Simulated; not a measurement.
Basis sets compared for trans-Mn(MeOH)2(malonaldehydate)2 (C8H14MnO6). Total charge 0; sextet. Geometry r2SCAN-D4/def2-SVP. The program on 2 threads of AMD EPYC 7R13 on a shared host and a share (18 GiB) of an NVIDIA H100 80GB HBM3; times are rough, and most runs start from earlier orbitals.

Cartesian coordinates in Å:
```
Mn 0.0079 -0.2191 -0.1031
O 1.9728 -0.5725 0.9225
C 1.9886 -1.1083 2.2429
H 2.4560 0.2662 0.8958
H 3.0047 -1.4327 2.5244
H 1.3176 -1.9765 2.2316
H 1.6094 -0.3821 2.9818
O -1.9256 0.6475 -0.8511
C -1.9352 1.4712 -2.0135
H -2.3563 1.1039 -0.1141
H -2.9589 1.5828 -2.4091
H -1.3093 0.9619 -2.7575
H -1.5038 2.4661 -1.8116
O -0.4342 -2.2056 0.4136
C -0.4581 -3.1972 -0.3672
C -0.1997 -3.2049 -1.7500
C 0.1417 -2.0636 -2.4984
O 0.2741 -0.8807 -2.0784
H -0.7148 -4.1812 0.0880
H -0.2682 -4.1599 -2.2773
H 0.3164 -2.2267 -3.5868
O 0.9714 1.6854 -0.3951
C 0.8535 2.7207 0.3150
C 0.1251 2.8617 1.5127
C -0.6157 1.8297 2.1228
O -0.7727 0.6490 1.7095
H 1.3922 3.6322 -0.0355
H 0.1435 3.8360 2.0086
H -1.1225 2.0968 3.0798
```

Single mean-field runs in def2-TZVP are fitted with def2-universal-jkfit. The order of the spin states hangs on the level: the quartet lies 0.13 eV below the sextet at PBE-D4/def2-TZVP, but 1.02 eV above it at PBE0-D4/def2-TZVP. The quartet is doubtful at PBE0-D4/def2-TZVP (⟨S²⟩ 4.18, where a pure state has 3.75).

Binding counts from free atoms (Mn sextet, O triplet, C triplet, H doublet) in the same basis, without a counterpoise term.

```json
{"level": "PBE-D4/def2-SVP", "functions": "297", "energy (Eh)": "-1913.9319", "HOMO (eV)": "-3.28", "LUMO (eV)": "-2.20", "binding per atom (eV)": "4.59", "wall time": "4 s"}
{"level": "PBE0-D4/def2-SVP", "functions": "297", "energy (Eh)": "-1913.9894", "HOMO (eV)": "-5.41", "LUMO (eV)": "-1.17", "binding per atom (eV)": "4.45", "wall time": "3.7 s"}
```

**Question.** Estimate the rows for PBE-D4/def2-TZVP (with forces), PBE0-D4/def2-TZVP (with forces).

**Answer.** 
| level | functions | energy (Eh) | HOMO (eV) | LUMO (eV) | binding per atom (eV) | wall time |
| --- | --- | --- | --- | --- | --- | --- |
| PBE-D4/def2-TZVP (with forces) | 563 | -1914.9502 | -3.46 | -2.47 | – | 4.2 s |
| PBE0-D4/def2-TZVP (with forces) | 563 | -1914.9947 | -5.52 | -1.40 | 4.38 | 4.5 s |
